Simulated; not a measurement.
Results of a calculation; reference values are marked as such.
Species: Bk+. Configuration: [Rn] 5f8 6d1 7s1 (not the ground configuration). Level of theory: scalar-relativistic Kohn-Sham, BLYP, spin-polarised, spherical densities, finite nucleus; open shells are filled with parallel spins first (spin-orbit coupling, left out, can overturn this in heavy ions); Fermi nuclear charge, rms radius 5.82 fm (estimated from 0.836 A^(1/3) + 0.57 fm) (a radial shooting solver on a logarithmic mesh with Libxc functionals). Some entries of the table are withheld. Estimate them.

orbital,occ.,eigenvalue (Ry),<r> (bohr)
1s up,1,-9707.654,0.01260
1s down,1,-9707.653,0.01260
2s up,1,-1853.647,0.05284
2s down,1,-1853.644,0.05284
2p up,3,-1510.685,0.04999
2p down,3,-1510.682,0.04999
3s up,1,-476.5109,0.1365
3s down,1,-476.4548,0.1365
3p up,3,-382.4613,0.1419
3p down,3,-382.4021,0.1419
3d up,5,-307.2114,0.1295
3d down,5,-307.1643,0.1295
4s up,1,-125.6469,0.2939
4s down,1,-125.6097,0.2939
4p up,3,-94.97799,0.3188
4p down,3,-94.94682,0.3188
4d up,5,-66.35167,0.3298
4d down,5,-66.31689,0.3298
4f up,7,-36.86085,0.3215
4f down,7,-36.80625,0.3214
5s up,1,-29.17681,0.6016
5s down,1,-29.00062,0.6003
5p up,3,-19.45987,0.6799
5p down,3,-19.23471,0.6782
5d up,5,-9.83568,0.7884
5d down,5,-9.57151,0.7865
6s up,1,-4.80335,1.314
6s down,1,-4.56027,1.323
6p up,3,(1),(2)
6p down,3,(3),(4)
5f up,7,-1.10816,1.173
5f down,1,-0.84783,1.205
7s up,1,-0.76666,3.440
7s down,0,-0.67964,3.549
6d up,1,-0.60412,2.765
6d down,0,-0.49597,2.919

Answer. 
(1) 6p up eigenvalue (Ry): -2.47826
(2) 6p up <r> (bohr): 1.644
(3) 6p down eigenvalue (Ry): -2.28930
(4) 6p down <r> (bohr): 1.667

The calculation behind this took 0.5 s on one thread (processor not recorded).
